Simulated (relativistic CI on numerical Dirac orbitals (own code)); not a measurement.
Computed by Dirac-Coulomb-Breit CI, orbitals from a KLI potential per configuration, model QED (radiative potential, 1s self-energy scaled to tabulated hydrogen-like ionisation energies), unscaled Slater integrals (own radial code, finite nucleus).

The strongest absorption lines from the ground level of an ion, among the configurations computed and to levels below about 495 eV (vacuum wavelength in nm, gf): 2.6502 (3.9), 2.6574 (0.62), 2.6721 (8.2), 2.6829 (3.4), 2.6920 (1.8), 2.7183 (7.4), 3.2626 (0.63), 3.3438 (1.1).

**Question.** Which ion is it?
A. Md⁵⁹⁺
B. Sg⁶⁴⁺
C. Md⁵⁷⁺
D. Rg⁶⁹⁺

**Answer.** A. Md⁵⁹⁺ has 42 electrons and the ground level 4s²4p⁶4d⁶ ³F4; the strongest line goes to 4s²4p⁶4d⁵4f ³F°4. The pattern of lines fixes the number of electrons, and along that sequence the line energies rise steadily with the charge (about as its square where n changes within one kind of shell, about linearly where n is kept but much faster in heavy ions where fine structure, which grows about as Z⁴, sets the gap, and irregularly where shells cross), which fixes Z. Configurations outside the model, such as inner-shell arrays, can give stronger lines. At this charge energies of transitions that change n are usually good to better than 1 %, and those within a shell (Δn = 0) to a few per cent.

LS names give the leading component of a level, which can be under half, so a name can repeat, a term be missing and a line seem to break the LS rules.

Cost: the run behind this took 1.8 s of wall time on one thread (processor not recorded).
